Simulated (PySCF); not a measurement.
Mean harmonic wavenumber (cm⁻¹) of eight compounds of closed-shell metals: PBE-D3(BJ) beside B3LYP-D3(BJ), computed with PySCF for isolated molecules in the bases named; differences from unrounded values. The eight are the first of their class met in an unordered collection, after screening for sound electronic states; none was chosen by its value. Each level has its own optimised geometry.

```tsv
molecule	basis	B3LYP-D3(BJ)	PBE-D3(BJ)	difference
Al(F)(Br)(OMe) (CH₃AlBrFO), SMILES [F][Al]([O]C)[Br]	def2-SVP	1120	1089	-31
CH₄MgSSe, SMILES [SeH][Mg][S]C	def2-SVP	1126	1099	-27
AlFBr₂, SMILES [F][Al]([Br])[Br]	def2-SVP	372	362	-10
C₂H₃AlBrF, SMILES C=[CH][Al]([F])[Br]	def2-SVP	1117	1087	-31
CH3AlClFO, SMILES C[O][Al]([F])[Cl]	def2-SVP	1128	1097	-31
Al(Cl)(Me)(NHMe) (C2H7AlClN), SMILES C[NH][Al]([CH3])[Cl]	def2-SVP	1336	1303	-33
Ga(F)(Cl)2(OH2) (Cl2FGaH2O), SMILES O.[F][Ga]([Cl])[Cl] (of its parts, which are bonded in the computed structure), neutral, multiplicity 1	def2-SVP	878	856	-22
Ga(H)(Cl)2(OH2) (Cl2GaH3O), SMILES O.[Cl][GaH][Cl] (of its parts, which are bonded in the computed structure), neutral, multiplicity 1	def2-SVP	1020	994	-27
```

PBE-D3(BJ) lies below B3LYP-D3(BJ) in 8 and above it in 0 of the eight; the mean signed difference is -26 and the largest -33 cm⁻¹.
